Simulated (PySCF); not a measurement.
## Two-component Hartree-Fock for Rf⁷³⁺ (rutherfordium, charge +73)

Start: [Ar] 3d10 4s2 4p1; 4p3/2 filled at m_j = +3/2. Calculated with PySCF 2.14 in an even-tempered Gaussian basis (15 s from 16 bohr⁻², ratio 2.8; 14 p from 20 bohr⁻², ratio 2.8; 8 d from 36 bohr⁻², ratio 2.8; 4 f from 80 bohr⁻², ratio 3): generalised Hartree-Fock with the X2C-1e Hamiltonian and a Gaussian nucleus; one run each with spin-orbit coupling (SO) screened by Boettger's factors, then bare. This is a chosen level, not necessarily the ground level.

```csv
spinor shell,electrons,"ε, screened SO (eV)","ε, bare SO (eV)",weight of nominal j (bare SO),"rms radius, bare SO (bohr)"
1s1/2,2,-162904.0,-162895.4,1.000,0.0125
2s1/2,2,-36208.6,-36205.9,1.000,0.0507
2p1/2,2,-35234.0,-35393.6,1.000,0.0417
2p3/2,4,-28027.0,-27995.6,1.000,0.0531
3s1/2,2,-13018.7,-13017.9,1.000,0.129
3p1/2,2,-12588.5,-12626.9,1.000,0.121
3p3/2,4,-10786.2,-10778.2,1.000,0.141
3d3/2,4,-10170.3,-10193.7,1.000,0.121
3d5/2,6,-9828.9,-9815.2,1.000,0.126
4s1/2,2,-6345.4,-6345.3,1.000,0.266
4p3/2,1,-5567.1,-5564.3,1.000,0.277
```

```json
{"quantity": "E (hartree)", "screened SO": "-33533.09067", "bare SO": "-33542.87815"}
{"quantity": "M_J", "screened SO": "3/2", "bare SO": "3/2"}
{"quantity": "⟨J²⟩", "screened SO": "3.750", "bare SO": "3.750"}
{"quantity": "⟨L²⟩", "screened SO": "2.298", "bare SO": "2.314"}
{"quantity": "⟨S²⟩", "screened SO": "1.048", "bare SO": "1.064"}
```

Each row is a mean over spinors that exchange with the open shell spreads, by up to 20.476 eV (4s1/2).

Breit and QED terms are absent; they matter most for the inner s and p1/2 levels.

Densities and radii are taken from the X2C orbitals without a picture-change correction, which distorts them close to the nucleus.
